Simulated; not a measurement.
Reactions of C$_{2}$H$_{8}$B$_{2}$O, SMILES `BCC(B)O`.

Isolated molecules relaxed with PBE0-D4/def2-TZVP; ΔE leaves out vibrations. CBS: MP2 limit from def2 TZ/QZ plus the TZ coupled-cluster correction, frozen cores. This one scheme is used for every species. Functionals use def2-TZVPP. def2 core potentials past Kr. For Ge, I, Se, Sn outer-core shells are correlated without core-valence functions, which leaves a few kJ/mol of doubt a bond. Scalar relativity is left out up to krypton. Each species was taken in one conformer, which may not be the lowest. Close contacts that the SMILES don't draw, and that count in the energies: H···Al 1.92 Å in `B[S][Al]([F])[F]`; O···B 1.67 Å in `BC(O)CC`; I···B 2.50 Å in `BCI`; O···B 1.68 Å in `BCO`.

```json
{"reaction": "`BCC(B)O` + `[F][Al]([F])[SH]` → `B[S][Al]([F])[F]` + `BCCO`", "ωB97M-V (kJ/mol)": "-98", "CCSD/CBS(def2) (kJ/mol)": "-98", "ωB97X-V (kJ/mol)": "-97", "CCSD(T)/CBS(def2) (kJ/mol)": "-102"}
{"reaction": "`BCC(B)O` + `F[SiH2][SeH]` → `B[Se][SiH2]F` + `BCCO`", "ωB97M-V (kJ/mol)": "-85", "CCSD/CBS(def2) (kJ/mol)": "-91", "ωB97X-V (kJ/mol)": "-86", "CCSD(T)/CBS(def2) (kJ/mol)": "-92"}
{"reaction": "`BCC(B)O` + `[OH][SnH2][OH]` → `[BH2][SnH]([OH])[OH]` + `BCCO`", "ωB97M-V (kJ/mol)": "13", "CCSD/CBS(def2) (kJ/mol)": "2", "ωB97X-V (kJ/mol)": "9", "CCSD(T)/CBS(def2) (kJ/mol)": "5"}
{"reaction": "`BCC(B)O` + `O[SiH2]S[SiH3]` → `BO[SiH2]S[SiH3]` + `BCCO`", "ωB97M-V (kJ/mol)": "-140", "CCSD/CBS(def2) (kJ/mol)": "-141", "ωB97X-V (kJ/mol)": "-140", "CCSD(T)/CBS(def2) (kJ/mol)": "-140"}
{"reaction": "`BCC(B)O` + `C[SeH]` → `B[SeH]` + `BCC(C)O`", "ωB97M-V (kJ/mol)": "-118", "CCSD/CBS(def2) (kJ/mol)": "-124", "ωB97X-V (kJ/mol)": "-119", "CCSD(T)/CBS(def2) (kJ/mol)": "-125"}
{"reaction": "`BCC(B)O` + `CC(C)C` → `BC(C)C` + `BC(O)CC`", "ωB97M-V (kJ/mol)": "-4", "CCSD/CBS(def2) (kJ/mol)": "4", "ωB97X-V (kJ/mol)": "-2", "CCSD(T)/CBS(def2) (kJ/mol)": "0"}
{"reaction": "`BCC(B)O` + HI → `BCI` + `BCO`", "ωB97M-V (kJ/mol)": "-20", "CCSD/CBS(def2) (kJ/mol)": "-17", "ωB97X-V (kJ/mol)": "-14", "CCSD(T)/CBS(def2) (kJ/mol)": "-27"}
{"reaction": "`BCC(B)O` + `BO` → `BOC(B)O` + `BC`", "ωB97M-V (kJ/mol)": "29", "CCSD/CBS(def2) (kJ/mol)": "40", "ωB97X-V (kJ/mol)": "29", "CCSD(T)/CBS(def2) (kJ/mol)": "36"}
{"reaction": "`BCC(B)O` + `CC[SiH2]C` → `BC[SiH2]CC` + `BCCO`", "ωB97M-V (kJ/mol)": "-27", "CCSD/CBS(def2) (kJ/mol)": "-27", "ωB97X-V (kJ/mol)": "-26", "CCSD(T)/CBS(def2) (kJ/mol)": "-27"}
{"reaction": "`BCC(B)O` + `O[SiH2][GeH3]` → `BO[SiH2][GeH3]` + `BCCO`", "ωB97M-V (kJ/mol)": "-146", "CCSD/CBS(def2) (kJ/mol)": "-147", "ωB97X-V (kJ/mol)": "-146", "CCSD(T)/CBS(def2) (kJ/mol)": "-146"}
```

Largest T1 diagnostic: 0.015, for `B[S][Al]([F])[F]`.

Wall times of runs on species here (2 to 16 atoms): PBE0-D4/def2-TZVPP single point (26 runs), 0.35 to 7 s each; B97M-V/def2-TZVPP single point (17 runs), 0.9 to 17 s each; wB97X-V/def2-TZVPP single point (26 runs), 0.9 to 15 s each; PBE0-D4/def2-TZVP relaxation (26 runs), 2 s to 2.4 min each; PBE0-D4/def2-TZVP vibrational analysis (17 runs), 3.6 s to 5.3 min each; CCSD(T)/def2-TZVPP single point (26 runs), 0.8 s to 21 min each. They ran on 2 to 4 threads of various AMD EPYC, Arm Neoverse and Intel Xeon processors (where recorded). Some hosts were shared, and the program was a development build.
